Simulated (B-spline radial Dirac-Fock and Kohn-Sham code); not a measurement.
## Es³⁺: non-radiative channels of the N7 vacancy

System: the Es³⁺ ion, [Rn] 5f10.

Calculated with a radial B-spline solver, using independent-particle rates on relativistic LDA orbitals of the hole state (multipoles up to L = 3, Coulomb Auger matrix elements, transition energies from Dirac-Fock). Kinetic energies are configuration averages from the vacuum level; the two-hole energies are estimated from single-hole states.

```
transition  kinetic energy (eV)  width (meV)  share (%)
   N7-O1O6                50.22         7.46        0.9
   N7-O1O7                52.28         56.2        7.2
   N7-O3O4                74.62         61.0        7.8
   N7-O3O5                89.69          129       16.5
   N7-O2O7                133.9         50.1        6.4
   N7-O4O5                209.9         11.1        1.4
   N7-O3O6                221.2         11.9        1.5
   N7-O3O7                223.4         89.6       11.4
   N7-O4O7                345.1         78.4       10.0
   N7-O5O6                356.6         7.68        1.0
   N7-O5O7                359.2          104       13.2
   N7-O7P1                434.9         9.59        1.2
   N7-O7P2                462.5         8.37        1.1
   N7-O7P3                479.1         12.9        1.6
   N7-O6O7                490.6         54.9        7.0
   N7-O7O7                492.6         57.1        7.3
```

The listed channels hold 95 % of the non-radiative rate. Summed by principal shells, of 0.785 eV in all: NOO 92.9 %, NOP 7.0 %.
